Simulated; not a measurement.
Isolated molecules relaxed with PBE0-D4/def2-TZVP; ΔE leaves out vibrations. CBS: MP2 limit from def2 TZ/QZ plus the TZ coupled-cluster correction, frozen cores. This one scheme is used for every species. Functionals use def2-TZVPP. For Se outer-core shells are correlated without core-valence functions, which leaves a few kJ/mol of doubt a bond. Scalar relativity is left out up to krypton. One conformer a species, not always the lowest.

Reaction (ligand exchange at a B–C bond): `C=CB[SeH]` + NH₃ → `NB[SeH]` + `C=C`

```tsv
level	ΔE (eV)
PBE-QIDH	-0.92
SCS-MP2/def2-TZVPP	-0.92
```

(1) What does CCSD(T)/CBS give? (Best estimate.)

Largest T1 diagnostic among the species: 0.013.

## Answers

(1) The calculation gave: -0.90 eV. The listed levels differ from it by -0.02, -0.02 eV.

In def2-TZVPP, CCSD(T) changes the Hartree–Fock value by +0.11 eV (the triples alone add +0.03 eV) and MP2 changes it by +0.11 eV. From PBE to PBE0 (25 % exact exchange), in def2-TZVPP and without D4, ΔE moves by −0.03 eV.

CCSD(T)/CBS has its own doubt, a few kJ/mol and more with outer-core shells, so smaller differences from it don't rank the levels.

Wall-clock times of runs on species here (4 to 9 atoms): PBE0-D4/def2-TZVPP single point (4 runs), 0.46 to 2.7 s each; PBE0-D4/def2-TZVP vibrational analysis (4 runs), 7.5 s to 2 min each. They ran on 2 threads of various AMD EPYC, Arm Neoverse and Intel Xeon processors. The hosts were shared, and the program was a development build.
